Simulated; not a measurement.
Reactions of `C[O][GeH2][CH3]`.

Computed with an electronic-structure code on PBE0-D4/def2-TZVP structures; ΔE is electronic, products minus reactants. CCSD(T)/CBS adds triple-zeta CCSD(T) − MP2 to the extrapolated MP2 energy (def2 sets, frozen cores). This one scheme is used for every species. Functionals use def2-TZVPP. Elements past krypton have def2 core potentials. For Ge, Hf, Se outer-core shells are correlated without core-valence functions, which leaves a few kJ/mol of doubt a bond. Scalar relativity is left out up to krypton. One conformer a species, not always the lowest.

```json
{"reaction": "`C[O][GeH2][CH3]` + `C[CH]([GeH3])C#N` → `C[O][GeH2][C]#N` + `C[CH](C)[GeH3]`", "PBE0-D4 (kJ/mol)": "24", "MP2/CBS(def2) (kJ/mol)": "18"}
{"reaction": "`C[O][GeH2][CH3]` + `CB(S)S` → `CCB(S)S` + `C[O][GeH3]`", "PBE0-D4 (kJ/mol)": "49", "MP2/CBS(def2) (kJ/mol)": "53"}
{"reaction": "`C[O][GeH2][CH3]` + H₂ → `[CH3][GeH3]` + CH₃OH", "PBE0-D4 (kJ/mol)": "4", "MP2/CBS(def2) (kJ/mol)": "19"}
{"reaction": "`C[O][GeH2][CH3]` + `[OH][GeH]([F])[SiH2]Cl` → `[CH3][GeH2][SiH2]Cl` + `C[O][GeH]([OH])[F]`", "PBE0-D4 (kJ/mol)": "-27", "MP2/CBS(def2) (kJ/mol)": "-30"}
{"reaction": "`C[O][GeH2][CH3]` + `BC[SiH](F)Cl` → `C[O][GeH2][Cl]` + `BC[SiH](C)F`", "PBE0-D4 (kJ/mol)": "17", "MP2/CBS(def2) (kJ/mol)": "25"}
{"reaction": "`C[O][GeH2][CH3]` + `[Cl][Hf]([Cl])([Cl])[SeH]` → `C[O][GeH2][SeH]` + `[CH3][Hf]([Cl])([Cl])[Cl]`", "PBE0-D4 (kJ/mol)": "56", "MP2/CBS(def2) (kJ/mol)": "67"}
{"reaction": "`C[O][GeH2][CH3]` + `BN(C)[SiH2][SiH3]` → `C[O][GeH]([CH3])[SiH3]` + `BN(C)[SiH3]`", "PBE0-D4 (kJ/mol)": "-9", "MP2/CBS(def2) (kJ/mol)": "-15"}
```

(1) Give the CCSD(T)/CBS values in the same order. (Best estimate.)

Largest T1 diagnostic: 0.014, for `[Cl][Hf]([Cl])([Cl])[SeH]`.

## Answers

(1) Computed: 15, 51, 12, -29, 22, 62, -12 kJ/mol.

Wall-clock times of runs on species here (2 to 15 atoms): PBE0-D4/def2-TZVPP single point (22 runs), 0.05 to 13 s each on 2 to 4 threads; PBE0-D4/def2-TZVP vibrational analysis (15 runs), 0.15 s to 12 min each on 2 to 4 threads, plus one NVIDIA H100 GPU for one of the runs. They ran on various AMD EPYC, Arm Neoverse and Intel Xeon processors (where recorded). Some hosts and some GPUs were shared, and the program was a development build.
